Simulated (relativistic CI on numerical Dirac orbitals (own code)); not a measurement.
**Charge states of protactinium**

Computed by Dirac-Coulomb-Breit CI, KLI orbitals optimised for each configuration, QED by a radiative potential, valence Slater integrals scaled by 0.9 (own radial code, finite nucleus).

Each species is treated in one configuration, given outside its closed core. Radial values are for the open shell of highest l, unscaled and averaged over j; ζ includes the Breit term. Labels give the leading LS character, summed over repeated terms.

```csv
Ion,Configuration,Its lowest level,LS weight (%),Next level,E (cm⁻¹),g_J,g√(J(J+1)),ζ (cm⁻¹)
Pa⁷²⁺,3d,2D_3/2,100,2D_5/2,1.6337e+06,0.779,1.51,652000
Pa⁷³⁺,3s2 3p6,1S_0,100,,,,0.00,
Pa⁷⁴⁺,3s2 3p5,2P°_3/2,100,2P°_1/2,7.7982e+06,1.312,2.54,5.197e+06
Pa⁷⁵⁺,3s2 3p4,3P_2,67,1S_0,202110,1.316,3.22,5.244e+06
Pa⁷⁶⁺,3s2 3p3,J = 3/2 (mixed),49,4S°_3/2,7.7874e+06,1.320,2.56,5.291e+06
Pa⁷⁷⁺,3s2 3p2,3P_0,68,3P_1,7.876e+06,,0.00,5.339e+06
Pa⁷⁸⁺,3s2 3p,?,?,?,?,?,?,?
Pa⁷⁹⁺,3s2,1S_0,100,,,,0.00,
Pa⁸⁰⁺,3s,2S_1/2,100,,,1.970,1.71,
Pa⁸¹⁺,2s2 2p6,1S_0,100,,,,0.00,
Pa⁸²⁺,2s2 2p5,2P°_3/2,100,2P°_1/2,2.9922e+07,1.279,2.48,1.994e+07
Pa⁸³⁺,2s2 2p4,3P_2,67,1S_0,637750,1.281,3.14,2.017e+07
Pa⁸⁴⁺,2s2 2p3,J = 3/2 (mixed),49,4S°_3/2,3.0175e+07,1.284,2.49,2.041e+07
Pa⁸⁵⁺,2s2 2p2,3P_0,67,3P_1,3.052e+07,,0.00,2.064e+07
Pa⁸⁶⁺,2s2 2p,2P°_1/2,100,2P°_3/2,3.1325e+07,0.583,0.51,2.088e+07
Pa⁸⁷⁺,2s2,1S_0,100,,,,0.00,
Pa⁸⁸⁺,2s,2S_1/2,100,,,1.918,1.66,
Pa⁸⁹⁺,1s2,1S_0,100,,,,0.00,
```

**Question.** Fill in the row of Pa⁷⁸⁺.

**Answer.** Its lowest level 2P°_1/2; LS weight (%) 100; Next level 2P°_3/2; E (cm⁻¹) 8.0828e+06; g_J 0.635; g√(J(J+1)) 0.55; ζ (cm⁻¹) 5.387e+06.

Time and hardware: 18 timed runs behind this took 0.03 to 0.07 s of wall time each (median 0.04 s), on one thread (processor not recorded).
